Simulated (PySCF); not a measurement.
## Substituent effects on chemical shifts

Parent skeleton `[CH2:1]=[CH:2][N:3]([SiH3:4])[SiH2:5][F:6]`; one hydrogen on atom 1 is replaced by X. Hydrogens on one atom are averaged.

[PySCF: PBE0/pcSseg-1 with gauge-including orbitals; coordinates at the GFN2-xTB level; a single conformation; isolated molecule; fast rotation and ring inversion assumed for equivalent nuclei; no relativistic terms]

δ = σ(ref) − σ, references computed at the same level: 13C, 29Si, 1H against TMS; 15N vs NH3; 19F against CFCl3.

Parent (X = H): C1 95.9, C2 139.5, N3 66.7, Si4 -67.0, Si5 -17.1, F6 -198.2, H(C1) 4.57, H(C2) 6.22, H(Si4) 4.69 ppm. Effects are Δδ = δ(X) − δ(H), positive for deshielding.

Q: Give Δδ (ppm) for X = CH3, vinyl, CN, CF3, CH2NH2, cPr, propynyl, CH=NH, isopropenyl.

A: 
| X | SMILES | C1 | C2 | N3 | Si4 | Si5 | F6 | H(C1) | H(C2) | H(Si4) |
| --- | --- | --- | --- | --- | --- | --- | --- | --- | --- | --- |
| CH3 | C/C=C/N([SiH3])[SiH2]F | +14.4 | -6.1 | -7.4 | +1.8 | +0.0 | -0.2 | +0.47 | -0.24 | -0.01 |
| vinyl | C=C/C=C/N([SiH3])[SiH2]F | +20.7 | +2.4 | -0.6 | -2.2 | -0.7 | -5.0 | +1.15 | +0.62 | -0.14 |
| CN | N#C/C=C\N([SiH3])[SiH2]F | -19.6 | +14.5 | +18.5 | +2.9 | -2.5 | -3.6 | -0.07 | +0.42 | +0.48 |
| CF3 | F[SiH2]N([SiH3])/C=C\C(F)(F)F | +7.0 | +10.4 | +17.0 | +18.6 | +4.8 | +11.7 | +0.43 | +0.17 | +0.14 |
| CH2NH2 | NC/C=C\N([SiH3])[SiH2]F | +5.8 | +0.9 | -2.0 | -43.4 | +0.5 | -3.9 | -0.10 | +0.29 | +0.09 |
| cPr | F[SiH2]N([SiH3])/C=C\C1CC1 | +35.4 | -7.7 | -17.3 | +19.3 | +2.9 | -6.2 | -0.11 | -0.32 | +0.29 |
| propynyl | CC#C/C=C/N([SiH3])[SiH2]F | -5.2 | +15.2 | +4.3 | +28.3 | +7.1 | -15.9 | -0.17 | +0.31 | +0.15 |
| CH=NH | [H]/N=C\C=C/N([SiH3])[SiH2]F | +21.1 | +5.4 | +4.9 | +11.5 | +1.8 | -4.8 | +0.54 | +0.33 | +0.18 |
| isopropenyl | C=C(C)/C=C\N([SiH3])[SiH2]F | +27.6 | +3.1 | +1.9 | +12.1 | -2.8 | +18.3 | +1.47 | -0.21 | +0.04 |

Q: Which position responds most, and to which substituents?

A: Si4: from -43.4 ppm with CH2NH2 to +28.3 ppm with propynyl.

Unscaled 19F shifts against computed CFCl3 carry errors that often reach 10 to 50 ppm. Experimental scales use liquid or dissolved standards, which lie at an offset from isolated NH3 (liquid NH3: subtract about 20 ppm).

Run times: 10 timed runs behind this (PBE0/pcSseg-1 NMR shielding; inputs of 14 to 21 atoms) needed 21 s to 2.5 min of wall time each (median 40 s), on one thread of AMD EPYC or Intel Xeon Platinum 8375C. The hosts were shared with other jobs, which can slow a run.
